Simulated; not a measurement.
Valence configurations of Sg II (all share [Rn]). Method: Dirac Kohn-Sham, PBE, spin-unpolarised, spherical densities, point nucleus; open shells are shared between the two j in proportion to 2j + 1; computed with a radial shooting solver on a logarithmic mesh with Libxc functionals. Order these by energy: 5f14 6d1 7s2 7p2; 5f14 6d4 7p1; 5f14 6d3.5 7s1.5; 5f13.5 6d3 7s2 7p0.5; 5f14 6d4 7s1; 5f14 6d3 7s1 7p1; 5f14 6d5; 5f13 6d4 7s2; 5f14 6d3 7s2; 5f13 6d3 7s2 7p1.

Answer. From the lowest, in eV above it: 5f14 6d3 7s2 0.000; 5f14 6d3.5 7s1.5 1.249; 5f14 6d4 7s1 2.577; 5f14 6d5 5.447; 5f14 6d3 7s1 7p1 7.243; 5f14 6d4 7p1 9.517; 5f14 6d1 7s2 7p2 11.951; 5f13.5 6d3 7s2 7p0.5 16.534; 5f13 6d4 7s2 28.662; 5f13 6d3 7s2 7p1 35.070. NIST lists [Rn] 5f14 6d3 7s2 as the ground configuration; this level of theory agrees among the configurations tried. The energies are those of spherical spin-averaged densities, not of single terms.

Run times: 10 timed runs behind this took 0.25 to 0.27 s of wall time each (median 0.27 s), on one thread (processor not recorded).
